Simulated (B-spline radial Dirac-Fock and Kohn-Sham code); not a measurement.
Calculated with a radial B-spline solver, using relaxed Dirac-Fock hole states (ΔSCF) with Breit and QED corrections and a finite nucleus. The model has no electron correlation.

**Question.** An atom or ion in its tabulated ground configuration has these computed binding energies (the last is its least bound level). Which is it?

| level | binding energy (eV) |
| --- | --- |
| 2p1/2 | 3893.3 |
| 2p3/2 | 3703.5 |
| 3p1/2 | 815.5 |
| 3d5/2 | 564.7 |
| 4p1/2 | 219.5 |
| 4p3/2 | 212.8 |
| 4d | 148.9 |

**Answer.** Cd⁸⁺: Z = 48 with 40 electrons, [Kr] 4d4.

**Question.** Identify the element and charge state from the binding energies below (tabulated ground configuration; the least bound level is included).

| level | binding energy (eV) |
| --- | --- |
| 1s | 182610.1 |
| 2s | 41009.1 |
| 3s | 14569.3 |
| 3p1/2 | 14097.5 |
| 3d3/2 | 11097.6 |
| 3d5/2 | 10685.1 |
| 4p | 6303.4 |

**Answer.** Mt⁷⁵⁺: Z = 109 with 34 electrons, [Ar] 3d10 4s2 4p4. The hydrogen-like estimate √(E/Ry) = 115.9 for the K level lies 6.9 above Z (screening lowers it, relativity raises it); the outermost level, at 6303.4 eV, fixes the charge.

**Question.** An atom or ion in its tabulated ground configuration has these computed binding energies (the last is its least bound level). Which is it?

```tsv
level	binding energy (eV)
2p1/2	10555.6
2p3/2	9979.7
3s	4476.2
```

**Answer.** Pm⁵⁰⁺: Z = 61 with 11 electrons, [Ne] 3s1.

**Question.** An atom or ion in its tabulated ground configuration has these computed binding energies (the last is its least bound level). Which is it?

| level | binding energy (eV) |
| --- | --- |
| K | 18006.0 |
| M1 | 442.7 |
| M4 | 190.9 |
| M5 | 188.5 |
| N1 | 65.05 |
| N4,5 | 6.58 |
| O1 | 5.60 |

**Answer.** Zr: Z = 40 with 40 electrons, [Kr] 4d2 5s2. The hydrogen-like estimate √(E/Ry) = 36.4 for the K level lies 3.6 below Z; the outermost level, at 5.60 eV, fixes the charge.
